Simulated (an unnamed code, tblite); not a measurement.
Spin states of trans-Fe(CN)2(en)2 (C₆H₁₆FeN₆), formally d⁶, each relaxed with r2SCAN-D4/def2-SVP in the unnamed code. Electronic energies in the gas phase.

The xTB rows come from tblite. LC-ωPBE has ω = 0.4 bohr⁻¹. Correlated methods freeze 17 core orbitals; core or outer-core shells of Fe are correlated, in sets that lack core-valence functions. Single mean-field runs in def2-TZVP are fitted with def2-universal-jkfit. The name describes the singlet; other states may take another shape.

Singlet geometry (D2 within 0.1 Å):

```xyz
29

Fe   -0.0001   -0.0001    0.0000
C     0.2313    1.6668   -0.9293
N     0.3737    2.6889   -1.4993
C    -0.2308   -1.6668    0.9298
N    -0.3712   -2.6881    1.5017
N     1.9396   -0.4638   -0.3540
C     1.9500   -1.4790   -1.4235
C     0.9110   -1.0785   -2.4542
N    -0.3808   -0.9300   -1.7587
H     2.4426    0.3739   -0.6606
H     2.4184   -0.8341    0.4696
H     2.9429   -1.5963   -1.8957
H     1.6692   -2.4406   -0.9628
H     1.1666   -0.0943   -2.8806
H     0.8741   -1.8154   -3.2777
H    -0.7903   -1.8512   -1.5789
H    -1.0283   -0.4092   -2.3540
N    -1.9392    0.4674    0.3517
C    -2.0369    0.8543    1.7713
C    -0.8246    1.7034    2.1057
N     0.3800    0.9259    1.7608
H    -2.2173    1.2515   -0.2455
H    -2.5773   -0.3095    0.1675
H    -2.9707    1.3980    2.0059
H    -2.0182   -0.0750    2.3645
H    -0.8180    2.6101    1.4784
H    -0.8468    2.0145    3.1665
H     0.5644    0.2252    2.4845
H     1.1866    1.5522    1.7170
```

Triplet geometry (D2 within 0.1 Å):

```xyz
29

Fe   -0.0001   -0.0001   -0.0004
C     0.8158    1.6886   -0.4078
N     1.3168    2.7252   -0.6576
C    -0.8160   -1.6886    0.4075
N    -1.3169   -2.7249    0.6588
N     1.8204   -0.6348    1.0247
C     2.4777   -1.5880    0.1239
C     2.4181   -1.0619   -1.3045
N     1.0172   -0.9013   -1.7093
H     2.4180    0.1761    1.1982
H     1.6090   -1.0793    1.9182
H     3.5298   -1.7879    0.4014
H     1.9228   -2.5390    0.1902
H     2.8897   -0.0659   -1.3508
H     2.9846   -1.7380   -1.9722
H     0.5928   -1.8059   -1.9245
H     0.9530   -0.3077   -2.5364
N    -1.8226    0.6310   -1.0239
C    -2.7926    0.9362    0.0335
C    -2.1030    1.7137    1.1473
N    -1.0150    0.9050    1.7080
H    -1.6291    1.4581   -1.5924
H    -2.1816   -0.1046   -1.6328
H    -3.6642    1.5100   -0.3340
H    -3.1615   -0.0253    0.4285
H    -1.6508    2.6302    0.7322
H    -2.8499    2.0160    1.9053
H    -1.3817    0.1716    2.3183
H    -0.3806    1.4914    2.2504
```

Quintet geometry (D2 within 0.1 Å):

```xyz
29

Fe    0.000    0.002   -0.001
C    -1.976   -0.484    0.528
N    -3.079   -0.756    0.824
C     1.974    0.494   -0.532
N     3.076    0.770   -0.828
N    -0.695    0.600   -2.061
C    -0.262   -0.497   -2.935
C    -0.561   -1.841   -2.284
N     0.206   -1.987   -1.040
H    -1.714    0.687   -2.057
H    -0.299    1.485   -2.382
H    -0.738   -0.464   -3.933
H     0.826   -0.391   -3.080
H    -1.631   -1.893   -2.018
H    -0.356   -2.650   -3.011
H     1.195   -2.156   -1.237
H    -0.152   -2.772   -0.495
N     0.706   -0.599    2.053
C     0.974    0.668    2.743
C    -0.149    1.662    2.479
N    -0.217    1.986    1.048
H    -0.040   -1.120    2.520
H     1.545   -1.181    2.043
H     1.099    0.543    3.836
H     1.922    1.066    2.342
H    -1.116    1.211    2.759
H     0.001    2.556    3.114
H     0.557    2.594    0.772
H    -1.094    2.465    0.835
```

Run but left out: HF/STO-3G (singlet: restricted singlet, unstable in another Hartree–Fock run and untested here); HF/def2-TZVP, MP2/def2-TZVP (singlet: restricted singlet, unstable towards broken spin symmetry); LDA (SPW92)/def2-TZVP (quintet: an occupied level 0.08 eV above an empty one).

Only these spin states were relaxed.

```
               level  triplet − singlet (kcal/mol)  quintet − singlet (kcal/mol)  lowest of these                                  remarks
            GFN1-xTB                          24.8                          70.3          singlet                                        –
            GFN2-xTB                          14.8                          67.7          singlet                                        –
    PBE-D4/def2-TZVP                          16.7                          32.2          singlet  restricted SCF unstable in HF (singlet)
 r2SCAN-D4/def2-TZVP                          13.8                          18.2          singlet  restricted SCF unstable in HF (singlet)
r2SCANh-D4/def2-TZVP                          10.1                           8.0          singlet  restricted SCF unstable in HF (singlet)
   PBE0-D4/def2-TZVP                           7.0                           3.8          singlet  restricted SCF unstable in HF (singlet)
   LC-ωPBE/def2-TZVP                           8.6                           9.7          singlet  restricted SCF unstable in HF (singlet)
   RPA@PBE/def2-TZVP                          11.5                           5.9          singlet  restricted SCF unstable in HF (singlet)
```

| state | donor atoms | mean metal–ligand distance (Å) | range (Å) | Mulliken spin on the metal (PBE0) |
| --- | --- | --- | --- | --- |
| singlet | 6 | 1.991 | 1.92–2.03 | 0 |
| triplet | 6 | 2.095 | 1.92–2.18 | 2.06 |
| quintet | 6 | 2.204 | 2.10–2.25 | 3.88 |

⟨S²⟩ at PBE0-D4/def2-TZVP: singlet 0.00 (pure 0.00), triplet 2.02 (pure 2.00), quintet 6.02 (pure 6.00).

Change of the quintet − singlet gap on mixing in exact exchange, in kcal/mol: PBE to PBE0 (25 % exact exchange) -28.4; r2SCAN to r2SCANh (10 % exact exchange) -10.2.

The xTB methods have no term that favours high spin, so they put low spin too low.

Run times (inputs of 29 atoms): wall time on AMD EPYC 7R13, plus one NVIDIA H100 GPU. PBE-D4/def2-TZVP single point in the unnamed code (3 runs), 3 to 5.5 s each on one NVIDIA H100 GPU, with 2 threads; PBE0-D4/def2-TZVP single point in the unnamed code (3 runs), 2.5 to 6 s each on one NVIDIA H100 GPU, with 2 threads; r2SCAN-D4/def2-TZVP single point in the unnamed code (3 runs), 3.1 to 7.5 s each on one NVIDIA H100 GPU, with 2 threads; r2SCANh-D4/def2-TZVP single point in the unnamed code (3 runs), 3.3 to 9.5 s each on one NVIDIA H100 GPU, with 2 threads; r2SCAN-D4/def2-SVP relaxation in the unnamed code (3 runs), 21 to 32 s each on one NVIDIA H100 GPU, with 2 threads. Each time covers all that its run computed. The hosts and some GPUs were shared, so the times are rough. The unnamed code was a development build.
